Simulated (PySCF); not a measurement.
Po⁻ (polonium, charge -1) across methods

[Xe] 4f14 5d10 6s2 6p5, 2P determinant. Computed with PySCF 2.14 in aug-cc-pwCVTZ-PP with ECP60MDF (8s7p6d4f1g, 96 functions), with a scalar-relativistic core potential.

| method | E (hartree) | mean ε 6s β (eV) | mean ε 6p α (eV) | mean ε 6p β (eV) | Σ⟨r²⟩ (bohr²) | ⟨S²⟩ |
| --- | --- | --- | --- | --- | --- | --- |
| LDA | -237.5695 | -10.180 | 0.124 | 0.603 | 92.13 | 0.752 |
| TPSS | -237.7869 | -9.829 | 0.220 | 0.735 | 91.39 | 0.754 |
| M06-L | -237.9822 | -9.947 | 0.362 | 0.807 | 92.59 | 0.752 |
| r2SCAN | -237.9712 | -10.094 | -0.007 | 0.607 | 90.94 | 0.757 |
| PBE | -237.8849 | -9.846 | 0.238 | 0.747 | 92.40 | 0.754 |
| PW91 | -237.9777 | -9.890 | 0.216 | 0.720 | 92.11 | 0.753 |
| PBE0 | -237.8671 | -11.215 | -0.637 | -0.050 | 90.87 | 0.754 |
| BHandHLYP | -237.7560 | -12.523 | -1.360 | -0.768 | 90.84 | 0.754 |
| UHF | -236.76029 | -14.486 | -2.774 | -1.848 | 90.98 | 0.762 |

Energies and moments cover only the electrons outside the core potential. Spin-orbit coupling, absent here, splits the open shell strongly. The outer electron is barely bound at this level, so radii and moments hang on the diffuse functions.

The highest occupied level is positive at LDA, TPSS, M06-L, r2SCAN, PBE, PW91: only the finite basis holds that electron, which in a density functional comes from self-interaction.
